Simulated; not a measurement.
Results of a calculation; reference values are marked as such.
Species: Tm14+. Configuration: [Kr] 4d9 4f9 5s1 (not the ground configuration). Code: a radial shooting solver on a logarithmic mesh with Libxc functionals. Model: non-relativistic Kohn-Sham, PBE, spin-polarised, spherical densities, point nucleus; open shells are filled with parallel spins first (spin-orbit coupling, left out, can overturn this in heavy ions); relativity is left out, which matters for an element this heavy.

Unscreened Slater integrals over Kohn-Sham orbitals (cm^-1). They are taken over the spin-up orbitals.

integral,value
"F0(5s,5s)",182250
"F0(5s,4f)",218540
"G3(5s,4f)",27110
"F0(5s,4d)",221140
"G2(5s,4d)",22402
"F0(5s,4p)",222190
"G1(5s,4p)",19451
"F0(4f,4f)",340340
"F2(4f,4f)",171530
"F4(4f,4f)",109790
"F6(4f,4f)",79633
"F0(4f,4d)",347380
"F2(4f,4d)",173160
"F4(4f,4d)",112200
"G1(4f,4d)",198740
"G3(4f,4d)",128740
"G5(4f,4d)",92162
"F0(4f,4p)",351990
"F2(4f,4p)",177570
"G2(4f,4p)",152570
"G4(4f,4p)",107510
"F0(4d,4d)",358190
"F2(4d,4d)",183360
"F4(4d,4d)",123370
"F0(4d,4p)",362800
"F2(4d,4p)",187500
"G1(4d,4p)",235850
"G3(4d,4p)",149170
"F0(4p,4p)",368150
"F2(4p,4p)",193680

Derived for the open shells (J is the average intra-shell exchange parameter used in DFT+U). 4d: Racah B = F2/49 - 5 F4/441 = 2343 cm^-1, C = 35 F4/441 = 9791 cm^-1, C/B = 4.18, F4/F2 = 0.673, J = (F2 + F4)/14 = 21910 cm^-1. 4f: F4/F2 = 0.640, F6/F2 = 0.464, J = (286 F2 + 195 F4 + 250 F6)/6435 = 14040 cm^-1.

The calculation behind this took 0.15 s on one thread (processor not recorded).
